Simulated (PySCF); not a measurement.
Input for PySCF:
```python
from pyscf import gto, scf, dft

mol = gto.M(
    atom='''
Si   -0.257819    0.115614    0.699275
C     0.747147    1.267276   -0.472566
H     0.925739    2.243125   -0.024830
H     0.225133    1.433692   -1.415471
H     1.720918    0.837868   -0.710368
C    -0.405789   -1.420352   -0.453292
H     0.574483   -1.792264   -0.753309
H    -0.956233   -1.180776   -1.363668
H    -0.928731   -2.241784    0.032944
''',
    basis='6-31g',
    charge=0,
    spin=0,
    verbose=4,
)

mf = dft.RKS(mol)
mf.xc = 'mn15'
mf.kernel()
```

**Question.** Predict the number of basis functions from MN15/6-31G (PySCF).

**Answer.** 43

**Question.** Estimate the Mulliken (on the basis functions themselves) charges in atom order that MN15/6-31G returns for this input.

**Answer.** Si1 0.56, C2 -0.76, H3 0.16, H4 0.16, H5 0.16, C6 -0.76, H7 0.16, H8 0.16, H9 0.16

**Question.** What nuclear repulsion energy does MN15/6-31G give?

**Answer.** 96.5075 Eh

**Question.** Estimate the HOMO-LUMO gap that MN15/6-31G returns for this input.

**Answer.** 4.53 eV
